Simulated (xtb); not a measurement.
C2H5FO2Si, SMILES O1C(OC1)([SiH3])F. All values are semi-empirical tight-binding results from xtb (GFN2-xTB unless named), good for trends rather than for accurate numbers. Coordinates come from a GFN2-xTB optimisation. The structure was generated by enumeration, and PubChem lists no compound with its InChIKey, so it may never have been made.

Optimised geometry:

Bond lengths (Å): F1–C2 1.377, C2–Si3 1.917, C2–O4 1.405, C2–O6 1.405, Si3–H7 1.461, Si3–H8 1.459, Si3–H9 1.459, O4–C5 1.410, C5–O6 1.410, C5–H10 1.096, C5–H11 1.098. Bond angles (°): F1–C2–Si3 112.1, F1–C2–O4 109.5, F1–C2–O6 109.5, Si3–C2–O4 115.5, Si3–C2–O6 115.5, O4–C2–O6 93.3, C2–Si3–H7 104.9, C2–Si3–H8 105.9, C2–Si3–H9 105.9, H7–Si3–H8 112.7, H7–Si3–H9 112.7, H8–Si3–H9 113.8, C2–O4–C5 86.8, O4–C5–O6 92.9, O4–C5–H10 113.0, O4–C5–H11 113.1, O6–C5–H10 113.0, O6–C5–H11 113.1, H10–C5–H11 110.7, C2–O6–C5 86.8.
Charge 0, spin multiplicity 1.

```json
{
  "point_group_as_xtb_finds_it": "Cs",
  "orbital_gap": "5.18 eV",
  "dipole_moment": "2.47 D",
  "zero_point_energy": "41.9 kcal/mol",
  "G − E(el) at 298.15 K (modified RRHO)": "22.2 kcal/mol",
  "static polarisability (D4 model)": "60.9 bohr³",
  "solvation energy, GFN2-xTB/ALPB(water)": "-2.7 kcal/mol",
  "solvation energy, GFN2-xTB/ALPB(thf)": "-5.2 kcal/mol"
}
```

Computed atomic charges and the Wiberg bond orders between heavy atoms:
charges (e) F1 -0.25, C2 0.32, Si3 0.45, O4 -0.35, C5 0.25, O6 -0.35, H7 -0.05, H8 -0.05, H9 -0.05, H10 0.04, H11 0.05. Bond orders F1–C2 0.93, C2–Si3 0.77, C2–O4 0.97, O4–C5 0.97, C2–O6 0.97, C5–O6 0.97.
